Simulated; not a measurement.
Reaction (formal exchange of groups at a Ga–S bond): `C[S][GaH][Cl]` + `CCN(C)C` → `CC[N](C)[GaH][Cl]` + `CSC`

Program: an electronic-structure code. Geometries: PBE0-D4/def2-TZVP. ΔE: electronic, gas phase. CCSD(T)/CBS adds triple-zeta CCSD(T) − MP2 to the extrapolated MP2 energy (def2 sets, frozen cores). DFT in def2-TZVPP. For Ga outer-core shells are correlated without core-valence functions, which leaves a few kJ/mol of doubt a bond. Scalar relativity is left out up to krypton. One conformer a species, not always the lowest.

| level | ΔE (kJ/mol) |
| --- | --- |
| ωB97X-V | 28.2 |
| ωB97M-V | 29.6 |
| SCS-MP2/def2-TZVPP | 22.3 |
| SCS-MP2/def2-QZVPP | 21.3 |

What does CCSD(T)/CBS give? (An estimate is asked.)

Computed: +24.2 kJ/mol. The listed levels differ from it by 4.0, 5.4, -1.9, -2.9 kJ/mol.

Largest T1 diagnostic among the species: 0.013.

In def2-TZVPP, CCSD(T) changes the Hartree–Fock value by −10.0 kJ/mol (the triples alone add −0.6 kJ/mol) and MP2 changes it by −12.1 kJ/mol.

CCSD(T)/CBS has its own doubt, a few kJ/mol and more with outer-core shells, so smaller differences from it don't rank the levels.

Wall-clock times of runs on species here: PBE0-D4/def2-TZVP vibrational analysis (3 runs), 67 s to 3.3 min each. They ran on 2 to 4 threads (processor not recorded), plus one NVIDIA H100 GPU for one of the runs. Some shared GPUs; development build.
